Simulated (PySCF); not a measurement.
A geometry optimisation, step by step.

Species: ZnMe(N(SiH3)2), CH9NSi2Zn (singlet state).
Bonds: Zn1–C2, Zn1–N6, N6–Si7, N6–Si8. Hydrogens: H3, H4, H5 on C2; H9, H10, H11 on Si7; H12, H13, H14 on Si8.

Method: PBE0-D3(BJ)/def2-SVP geometry optimisation, gas phase in PySCF 2.14.0; density fitting, grid level 1; the optimiser is geomeTRIC in internal coordinates, started from a GFN2-xTB structure with every atom displaced at random (about 0.03 Å). 6 of its 7 geometries are shown. The frame can shift and turn from step to step; on so coarse a grid that alone can change the energy by a few meV, and forces under 0.02 eV/Å are noise.

Step 0: E = -66819.2225 eV, largest atomic force 3.281 eV/Å
```
atom  x, y, z in Å  |  force x, y, z in eV/Å
Zn1     0.055   -0.076    1.162   -0.275   0.366  -0.431
C2     -0.030   -0.032    3.149    0.707   1.400  -0.371
H3     -1.083    0.059    3.517    0.709   0.118  -0.134
H4      0.666    0.814    3.544   -1.342  -1.145  -0.542
H5      0.404   -0.960    3.504    0.088  -0.541   0.318
N6     -0.005    0.022   -0.752    0.459  -0.789   1.430
Si7     0.053    1.496   -1.606   -1.819   0.342   1.394
Si8     0.036   -1.467   -1.627   -2.608   0.756   1.841
H9      1.208    1.617   -2.400    1.511   0.300  -1.237
H10     0.041    2.557   -0.551    0.073   0.311  -0.121
H11    -1.203    1.631   -2.412    0.117   0.201  -0.261
H12    -1.184   -1.580   -2.441   -0.350  -0.126  -0.559
H13    -0.116   -2.519   -0.618    0.261  -0.710   0.375
H14     1.138   -1.608   -2.426    2.469  -0.482  -1.702
```

Step 1: E = -66819.7775 eV, largest atomic force 0.563 eV/Å
```
atom  x, y, z in Å  |  force x, y, z in eV/Å
Zn1     0.027   -0.062    1.135   -0.169   0.116   0.079
C2     -0.012   -0.010    3.074    0.282  -0.300  -0.384
H3     -1.034    0.115    3.449   -0.075   0.033   0.079
H4      0.622    0.810    3.431   -0.004   0.174   0.111
H5      0.411   -0.947    3.471   -0.105   0.025   0.058
N6     -0.036   -0.015   -0.717    0.172  -0.173  -0.029
Si7     0.023    1.530   -1.507   -0.137   0.012   0.010
Si8    -0.014   -1.525   -1.587   -0.347   0.133   0.147
H9      1.242    1.698   -2.366   -0.028   0.008   0.000
H10     0.037    2.621   -0.471    0.036  -0.092  -0.004
H11    -1.185    1.763   -2.367    0.076   0.006  -0.025
H12    -1.219   -1.692   -2.476    0.132   0.048   0.003
H13    -0.090   -2.649   -0.587    0.140   0.072  -0.056
H14     1.207   -1.682   -2.439    0.027  -0.062   0.012
```

Step 2: E = -66819.7930 eV, largest atomic force 0.213 eV/Å
```
atom  x, y, z in Å  |  force x, y, z in eV/Å
Zn1     0.013   -0.051    1.130   -0.106   0.074   0.043
C2     -0.004   -0.017    3.060    0.158  -0.089  -0.113
H3     -1.025    0.112    3.444   -0.023   0.013   0.033
H4      0.622    0.811    3.428   -0.037   0.017   0.037
H5      0.408   -0.956    3.462   -0.041   0.018   0.033
N6     -0.041   -0.013   -0.717    0.084  -0.048  -0.073
Si7     0.016    1.530   -1.509   -0.011   0.009  -0.004
Si8    -0.025   -1.521   -1.578   -0.076   0.023   0.037
H9      1.239    1.702   -2.363   -0.032  -0.004   0.011
H10     0.038    2.605   -0.462    0.010  -0.010   0.018
H11    -1.178    1.777   -2.381    0.013  -0.008  -0.016
H12    -1.215   -1.693   -2.476    0.031   0.024  -0.011
H13    -0.071   -2.636   -0.571    0.051   0.007  -0.010
H14     1.203   -1.692   -2.422   -0.020  -0.026   0.015
```

Step 4: E = -66819.7975 eV, largest atomic force 0.040 eV/Å
```
atom  x, y, z in Å  |  force x, y, z in eV/Å
Zn1    -0.005   -0.029    1.126   -0.023   0.013  -0.005
C2      0.004   -0.026    3.054   -0.011   0.015   0.025
H3     -1.015    0.102    3.450    0.004  -0.004  -0.004
H4      0.623    0.799    3.440    0.003  -0.013  -0.006
H5      0.407   -0.969    3.452    0.008  -0.004  -0.008
N6     -0.037   -0.005   -0.723    0.040   0.003  -0.004
Si7     0.014    1.535   -1.518   -0.002  -0.003   0.000
Si8    -0.029   -1.520   -1.568    0.015  -0.013  -0.008
H9      1.237    1.714   -2.368    0.001   0.000   0.002
H10     0.030    2.605   -0.465   -0.004   0.004  -0.001
H11    -1.173    1.775   -2.401   -0.006   0.001   0.003
H12    -1.213   -1.687   -2.472   -0.009  -0.004   0.002
H13    -0.060   -2.625   -0.554   -0.010  -0.002   0.004
H14     1.197   -1.714   -2.410   -0.006   0.006   0.002
```

Step 5: E = -66819.7981 eV, largest atomic force 0.037 eV/Å
```
atom  x, y, z in Å  |  force x, y, z in eV/Å
Zn1    -0.011   -0.016    1.125    0.003  -0.005  -0.003
C2      0.004   -0.032    3.053   -0.028   0.015   0.018
H3     -1.014    0.092    3.455    0.006  -0.003  -0.001
H4      0.625    0.788    3.448    0.006  -0.005  -0.007
H5      0.408   -0.981    3.439    0.007  -0.004  -0.012
N6     -0.027    0.002   -0.725    0.030   0.001   0.005
Si7     0.016    1.540   -1.525   -0.019  -0.004   0.003
Si8    -0.027   -1.518   -1.561   -0.016   0.001  -0.001
H9      1.238    1.723   -2.375    0.007   0.000  -0.002
H10     0.023    2.614   -0.476   -0.001   0.001  -0.003
H11    -1.173    1.769   -2.409    0.001   0.003   0.002
H12    -1.215   -1.684   -2.461    0.001  -0.006   0.006
H13    -0.062   -2.617   -0.539   -0.006   0.001  -0.001
H14     1.196   -1.723   -2.404    0.008   0.004  -0.004
```

Step 6: E = -66819.7982 eV, largest atomic force 0.021 eV/Å
```
atom  x, y, z in Å  |  force x, y, z in eV/Å
Zn1    -0.012   -0.011    1.125    0.008  -0.009  -0.001
C2      0.003   -0.035    3.053   -0.017   0.011   0.007
H3     -1.014    0.086    3.457    0.004  -0.001   0.002
H4      0.626    0.781    3.451    0.002  -0.003  -0.005
H5      0.408   -0.987    3.430    0.003  -0.002  -0.006
N6     -0.020    0.006   -0.725    0.019   0.000   0.003
Si7     0.017    1.542   -1.529   -0.017  -0.001   0.003
Si8    -0.026   -1.516   -1.557   -0.019   0.006   0.003
H9      1.238    1.728   -2.379    0.004   0.000  -0.003
H10     0.020    2.619   -0.483    0.001  -0.001  -0.002
H11    -1.174    1.765   -2.412    0.003   0.001   0.000
H12    -1.217   -1.684   -2.452    0.003  -0.004   0.003
H13    -0.063   -2.612   -0.531    0.000   0.001  -0.001
H14     1.194   -1.726   -2.403    0.007   0.001  -0.004
```

**Question.** Summarise the path.

**Answer.** The energy falls by 0.5757 eV from step 0 to step 6; nine tenths of that is first reached at step 1. It falls at every step. The largest force goes from 3.281 to 0.021 eV/Å. Among the bonds Si8–H14 changes most, from 1.368 to 1.499 Å; the atoms move by 0.106 Å rms after alignment.

**Question.** Follow the three bonds and two angles with the largest change from start to end.

**Answer.** 
```csv
step,E above end (eV),largest force (eV/Å),Si8–H14 (Å),Si7–H9 (Å),Zn1–N6 (Å),H13–Si8–H14 (°),C2–Zn1–N6 (°)
0,0.5757,3.281,1.368,1.407,1.918,114.3,174.0
1,0.0207,0.563,1.497,1.501,1.853,109.9,175.7
2,0.0053,0.213,1.500,1.502,1.849,108.5,176.9
3,0.0014,0.053,1.501,1.500,1.850,107.6,178.3
4,0.0008,0.040,1.500,1.500,1.850,107.5,178.9
5,0.0002,0.037,1.499,1.499,1.851,107.6,179.9
6,0.0000,0.021,1.499,1.499,1.851,107.7,179.7
```

The cost below is that of the whole optimisation. Hardware: one thread of an Arm Neoverse V1, shared host. Cost: 1.7 min, 0.54 GiB resident at most.
